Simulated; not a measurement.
Reactions of C$_{2}$H$_{6}$ClNOSi, SMILES `N[SiH](C=O)CCl`.

Calculated with an electronic-structure code (gas phase, PBE0-D4/def2-TZVP geometries, no zero-point term in ΔE). CBS: MP2 limit from def2 TZ/QZ plus the TZ coupled-cluster correction, frozen cores. This one scheme is used for every species. Scalar relativity is left out up to krypton. Each species was taken in one conformer, which may not be the lowest.

**Question.** Order these by ΔE at CCSD(T)/CBS, lowest first. (Best estimate.)
A. `N[SiH](C=O)CCl` + `C#CO` → `C#COC=O` + `N[SiH2]CCl`
B. `N[SiH](C=O)CCl` + `CC(F)F` → `CC(F)(F)CCl` + `N[SiH2]C=O`
C. `N[SiH](C=O)CCl` + `O[CH2][ZnH]` → `N[SiH](C=O)CO` + `Cl[CH2][ZnH]`
D. `N[SiH](C=O)CCl` + `FC[SiH2]F` → `FC[SiH](F)CCl` + `N[SiH2]C=O`

**Answer.** A (-5.3 kcal/mol), C (-2.5 kcal/mol), D (-0.2 kcal/mol), B (+5.6 kcal/mol).

Largest T1 diagnostic: 0.016, for `C#COC=O`.

Wall-clock times of runs on species here: PBE0-D4/def2-TZVP vibrational analysis (8 runs), 10 s to 2.6 min each. They ran on 2 to 4 threads of various Arm Neoverse and Intel Xeon processors (where recorded). Some shared hosts; development build.
